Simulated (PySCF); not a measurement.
Al(Cl)2(Me)(NH3) (CH6AlCl2N), SMILES N.[CH3][Al]([Cl])[Cl] (of its parts, which are bonded in the computed structure), neutral, multiplicity 1. Atoms are numbered in the order given.

```xyz
11

Al     0.1333    -0.3042     0.0000
Cl     0.2914     0.8571     1.7979
Cl     0.2914     0.8571    -1.7979
C      0.8771    -2.1025     0.0000
H      1.9789    -2.0649     0.0000
H      0.5789    -2.6773    -0.8929
H      0.5789    -2.6773     0.8929
N     -1.8960    -0.5122     0.0000
H     -2.2720    -0.0439    -0.8273
H     -2.2720    -0.0439     0.8273
H     -2.2244    -1.4788     0.0000
```
Charge 0, spin multiplicity 1.

Coordinates come from a PBE0-D3(BJ)/def2-SVP optimisation. The structure was generated by enumeration; whether it is a known compound was not checked.

Level of theory: PBE0-D3(BJ)/def2-SVP in PySCF 2.14.0.

Frequencies are harmonic and unscaled.

```csv
mode,ν (cm⁻¹),IR (km/mol),Raman (Å⁴/amu),depolarisation,moving atoms (share of kinetic energy)
1,82,0.0,0.0,–,H 99 %
2,110,0.1,0.1,0.75,H 95 %
3,126,8.0,1.3,0.72,"Cl 45 %, N 22 %, H 17 %, C 15 %"
4,134,5.6,0.7,0.75,"N 30 %, H 29 %, Cl 25 %, C 17 %"
5,160,0.0,1.4,0.75,"Cl 29 %, H 29 %, C 19 %, Al 12 %, N 10 %"
6,166,0.3,1.7,0.75,"Cl 39 %, Al 20 %, H 18 %, C 13 %, N 11 %"
7,193,28.8,0.8,0.63,"Al 30 %, Cl 23 %, N 20 %, H 18 %, C 10 %"
8,408,14.3,9.6,0.02,"Cl 56 %, C 16 %, N 11 %, Al 10 %"
9,456,22.5,0.6,0.68,"Al 40 %, N 39 %, H 15 %"
10,507,50.4,1.6,0.75,"Al 42 %, Cl 36 %, H 16 %"
11,587,6.3,3.0,0.60,"H 71 %, C 15 %, N 9 %"
12,619,10.7,1.1,0.75,"H 78 %, N 10 %"
13,667,68.0,2.0,0.16,"H 47 %, C 29 %, Al 23 %"
14,721,196.9,0.1,0.75,"H 62 %, Al 20 %, C 13 %"
15,724,148.9,1.6,0.04,"H 49 %, Al 29 %, C 15 %"
16,1212,256.6,0.2,0.24,"H 82 %, N 17 %"
17,1219,31.4,0.9,0.08,"H 79 %, C 20 %"
18,1423,1.4,9.7,0.75,H 95 %
19,1430,2.1,11.3,0.75,H 96 %
20,1608,22.1,7.3,0.75,H 95 %
21,1623,20.7,6.4,0.73,H 95 %
22,3043,4.0,134.7,0.00,H 97 %
23,3142,9.8,90.6,0.75,"H 91 %, C 9 %"
24,3146,4.6,91.9,0.74,"H 91 %, C 9 %"
25,3481,23.9,87.4,0.00,H 98 %
26,3607,70.0,30.7,0.75,"H 92 %, N 8 %"
27,3621,59.2,41.1,0.72,"H 92 %, N 8 %"
```
